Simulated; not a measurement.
Results of a calculation; reference values are marked as such.
All-electron atom: Pu I in [Rn] 5f6 7s2. Code: a radial shooting solver on a logarithmic mesh with Libxc functionals. Model: Dirac Kohn-Sham, LDA (Slater exchange, VWN5 correlation), spin-unpolarised, spherical densities, finite nucleus; open shells are shared between the two j in proportion to 2j + 1; Fermi nuclear charge, rms radius 5.8948 fm.

Spin-orbit splittings of the eigenvalues, e(l+1/2) - e(l-1/2), with zeta = 2 splitting/(2l+1) and mean radii in bohr:

shell  occ.  splitting (eV)  zeta (eV)  <r> j=l-1/2  <r> j=l+1/2
2p        6            4256       2838      0.04414      0.05464
3p        6           986.1      657.4       0.1337       0.1526
3d       10           197.9      79.16       0.1313       0.1369
4p        6           260.1      173.4       0.3071       0.3443
4d       10           47.55      19.02       0.3400       0.3510
4f       14           12.63      3.607       0.3380       0.3434
5p        6           63.60      42.40       0.6635       0.7436
5d       10           9.451      3.780       0.8280       0.8564
5f        6           1.014     0.2897        1.411        1.487
6p        6           9.948      6.632        1.593        1.858

Timing: the run behind this needed 0.2 s of wall time on one thread (processor not recorded).
